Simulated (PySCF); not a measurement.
**A computed series M(NCS)2**

Computed with PySCF 2.14.0, PBE0, def2-SVP on the ligands, density fitting, scalar-relativistic core potentials, no spin-orbit coupling, vacuum. Each member is relaxed from one template within its symmetry. Distances are means of the shortest metal–ligand contacts, charges and spins Mulliken's; removal energies are rigid, with the ligand's formal charge and no counterpoise, so too large; for an anion taken off a cation in vacuum most of it is the attraction of opposite charges, and multiply charged cations can part far more cheaply with an electron moved from ligand to metal. lcecp potentials hold a fixed number of 4f electrons in the core, out of states, spins and gaps. Ligands: NCS thiocyanate bound by N.

```json
{"metal": "Ce", "basis on the metal": "lcecp-0-SVP with ECP48", "point group": "C2v", "M–NCS (Å)": "2.419", "charge on M (e)": "1.18", "dipole (D)": "8.72", "removal of one NCS (eV)": "6.47", "strongest infrared band, degenerate modes summed (cm⁻¹)": "2100", "unstable modes (below −25 cm⁻¹)": "0"}
{"metal": "Sm", "basis on the metal": "lcecp-0-SVP with ECP52", "point group": "C2v", "M–NCS (Å)": "2.362", "charge on M (e)": "1.14", "dipole (D)": "7.89", "removal of one NCS (eV)": "6.69", "strongest infrared band, degenerate modes summed (cm⁻¹)": "2102", "unstable modes (below −25 cm⁻¹)": "0"}
{"metal": "Gd", "basis on the metal": "lcecp-0-SVP with ECP54", "point group": "C2v", "M–NCS (Å)": "2.340", "charge on M (e)": "1.14", "dipole (D)": "7.31", "removal of one NCS (eV)": "6.79", "strongest infrared band, degenerate modes summed (cm⁻¹)": "2103", "unstable modes (below −25 cm⁻¹)": "0"}
{"metal": "Hg", "basis on the metal": "def2-SVP with ECP60", "point group": "C2v", "M–NCS (Å)": "1.952", "charge on M (e)": "0.77", "dipole (D)": "0.52", "removal of one NCS (eV)": "9.01", "strongest infrared band, degenerate modes summed (cm⁻¹)": "2153", "unstable modes (below −25 cm⁻¹)": "0"}
```

Q: What does the calculation give for Tm, lcecp-0-SVP with ECP59?

A: point group: C2v, M–NCS (Å): 2.300, charge on M (e): 1.10, dipole (D): 2.71, removal of one NCS (eV): 7.08, strongest infrared band, degenerate modes summed (cm⁻¹): 2104, unstable modes (below −25 cm⁻¹): 0.
```xyz
7

Tm    0.0000    0.0000    0.1816
N     2.2802    0.0000    0.4849
C     3.4649    0.0000    0.6710
S     5.0380    0.0000    0.9154
N    -2.2802    0.0000    0.4849
C    -3.4649    0.0000    0.6710
S    -5.0380    0.0000    0.9154
```

From Ce to Tm the M–NCS distance shrinks by 0.12 Å, the lanthanide contraction, and the energy to remove one NCS rises by 0.60 eV.

One start shape was tried for each, so a minimum needn't be the lowest isomer. Oxidation states forced by the potential, rare, strongly oxidising or of another configuration in reality: Ce(NCS)2, Gd(NCS)2.

Time and hardware: 20 timed runs behind this (inputs of 7 atoms) took 0.9 s to 2.8 min of wall time each (median 43 s), on 2 threads of AMD EPYC 7R43 (Zen 3) or Arm Neoverse V1. The hosts were shared, so the times are rough.
